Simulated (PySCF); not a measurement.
**Basis-set dependence of excited states**

C2H6SeSi.
Bonds: C1–C2 (double), C2–Si3, Si3–Se4. Hydrogens: H5, H6 on C1; H7 on C2; H8, H9 on Si3; H10 on Se4.

TDDFT with PBE0 (PySCF), vertical singlets, core orbitals frozen in the response, spherical d and f functions. Isolated species at its PBE0-D3(BJ)/def2-SVP geometry (one conformer only). The PBE0/6-31G* calculation is non-relativistic and has no spin–orbit coupling, an omission that weighs most on selenium.

| basis | functions | diffuse | S1 (eV) | S2 (eV) | S3 (eV) | S4 (eV) | S5 (eV) | LUMO (eV) | α (au) |
| --- | --- | --- | --- | --- | --- | --- | --- | --- | --- |
| 6-31G* | 90 | no | 5.50 | 5.79 | 6.12 | 6.91 | 7.01 | -0.30 | 65.1 |
| def2-SVP | 108 | no | 5.38 | 5.77 | 6.14 | 6.85 | 7.13 | -0.48 | 67.3 |
| def2-SVPD | 153 | yes | 5.28 | 5.42 | 5.67 | 6.71 | 6.75 | -0.68 | 81.0 |
| aug-cc-pVDZ | 163 | yes | 5.27 | 5.31 | 5.61 | 6.38 | 6.64 | -0.70 | 81.9 |
| def2-TZVP | 183 | no | 5.32 | 5.57 | 5.91 | 6.69 | 6.89 | -0.66 | 76.6 |
| def2-TZVPD | 228 | yes | 5.28 | 5.39 | 5.67 | 6.58 | 6.66 | -0.72 | 82.0 |

Q: Compare the sets with the largest diffuse one.

A: States are compared by their number. Against the largest diffuse basis here (def2-TZVPD, itself not a converged limit), sets without diffuse functions differ by up to 0.21 eV in S1 and 0.47 eV in S5; the smaller diffuse sets differ by up to 0.01 and 0.09 eV. State by state, the largest deviation of a set without diffuse functions is S1 0.21, S2 0.40, S3 0.47, S4 0.33, S5 0.47 eV. The same number needn't mean the same state in each row. Against def2-TZVPD the polarisability deviates by -21% in 6-31G*, -18% in def2-SVP, -1% in def2-SVPD, 0% in aug-cc-pVDZ, -7% in def2-TZVP.

Wall time of the runs with 10 atoms in the input: TDDFT PBE0/6-31G*, 13 s; TDDFT PBE0/def2-SVP, 16 s; TDDFT PBE0/aug-cc-pVDZ, 31 s; TDDFT PBE0/def2-TZVP, 34 s; TDDFT PBE0/def2-TZVPD, 43 s; TDDFT PBE0/def2-SVPD, 84 s. They ran on one thread of Arm Neoverse N1. Each time covers all that its run computed. The hosts were shared with other jobs, which can slow a run.
